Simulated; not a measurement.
Relaxed structures of CHBFSi, doublet (PBE0-D4/def2-TZVP; forces vanish, vibrations not checked; lower isomers may exist, and structures with a doubtful reference or unclear bonds are left out; Å). Program: an electronic-structure code. Basis: def2-TZVPP. Cores are frozen in the correlated methods; orbitals are unrestricted.

Problem. Rank them by CCSD(T) energy, lowest first, and give each one's height above the lowest. Links in brackets join atoms within 1.22 times the sum of their covalent radii (1.1 for two metals). (Judge from chemistry; the value comes from the calculation.)
A.
CHBFSi ([F][B]1[CH][Si]1)
```
5
angstrom
C -0.4298 0.5552 -0.2505
Si 0.9956 1.2948 0.4470
B 0.3299 -0.6060 0.2017
F 0.4927 -1.8900 0.3520
H -1.3884 0.6460 -0.7501
```
B.
CHBFSi ([F][B][C][SiH])
```
5
angstrom
C 0.0419 0.0670 0.0177
Si -1.3799 0.5552 -0.7388
B 0.8794 -0.9026 0.5004
F 1.7268 -1.7363 0.9807
H -1.5645 2.0448 -0.9144
```
C.
CHBFSi ([F][Si]1[B][CH]1)
```
5
angstrom
C -0.4552 0.5120 -0.2602
Si 0.6138 -0.6957 0.3510
B 0.7398 1.1990 0.3166
F 0.5130 -2.2786 0.3823
H -1.3605 0.8622 -0.7427
```

Solution. Computed: A (0.000 eV), B (1.208 eV), C (1.531 eV). Heights count from the lowest.

The T1 diagnostic stays at or below 0.023. ⟨S²⟩ of the unrestricted Hartree–Fock references: 0.78 to 0.80 (a pure state has 0.75). The unrestricted reference is spin-contaminated, which hurts MP2 most.

For scale, one of the runs: CCSD(T)/def2-TZVPP, 149 basis functions, launched by `dft run in.yaml --threads 2 --pin off --events-out ev --progress --plain --max-ram 4352MiB`. Hardware: 2 CPU threads of an Arm Neoverse V2, shared host. Wall time 60 s; peak host memory 2.2 GiB.
